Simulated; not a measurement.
Reactions of `CC(C)[O][AlH2]`.

Gas-phase electronic energies from the program, PBE0-D4/def2-TZVP geometries. CCSD(T)/CBS adds triple-zeta CCSD(T) − MP2 to the extrapolated MP2 energy (def2 sets, frozen cores). This one scheme is used for every species, atoms too. Functionals use def2-TZVPP. No spin–orbit coupling; open shells (•) take unrestricted orbitals. Spin–orbit coupling would lower the free atoms: a little for Al, C, O. One conformer a species, not always the lowest.

```tsv
reaction	CCSD(T)/CBS(def2) (kJ/mol)
`CC(C)[O][AlH2]` → `C[CH](C)[AlH][OH]`	-53
`CC(C)[O][AlH2]` → `C[CH2][Al]([CH3])[OH]`	-107
`CC(C)[O][AlH2]` + `CC(C)(C)N` → `CC(C)NC(C)(C)C` + `[OH][AlH2]`	-5
`CC(C)[O][AlH2]` → `[OH][AlH2]` + `C=CC`	61
`CC(C)[O][AlH2]` + CH₃SH → `CSC(C)C` + `[OH][AlH2]`	?
`CC(C)[O][AlH2]` + `FC1OB1Cl` → `CC(C)[O][AlH][Cl]` + `FC1BO1`	?
`CC(C)[O][AlH2]` → `[AlH3]` + `CC(C)=O`	211
`CC(C)[O][AlH2]` + `O=CC(O)F` → `CC(O)(F)C=O` + `CC[O][AlH2]`	-15
`CC(C)[O][AlH2]` → Al• + 3 C• + 9 H• + O•	?
`CC(C)[O][AlH2]` + `BN[SiH3]` → `BN(C)[SiH3]` + `CC[O][AlH2]`	47
```

Task: Fill in the missing values. (Best estimate.)

Result: the program gave: `CC(C)[O][AlH2]` + CH₃SH → `CSC(C)C` + `[OH][AlH2]`: -40.0 kJ/mol; `CC(C)[O][AlH2]` + `FC1OB1Cl` → `CC(C)[O][AlH][Cl]` + `FC1BO1`: -105.5 kJ/mol; `CC(C)[O][AlH2]` → Al• + 3 C• + 9 H• + O•: +5200.4 kJ/mol.

Largest T1 diagnostic: 0.018, for Al•.

Wall times of runs on species here: PBE0-D4/def2-TZVP vibrational analysis (17 runs), 6 s to 5.1 min each. They ran on 2 to 4 threads of various AMD EPYC, Arm Neoverse and Intel Xeon processors (where recorded), plus one NVIDIA H100 GPU for one of the runs. Some shared hosts and GPUs; development build.
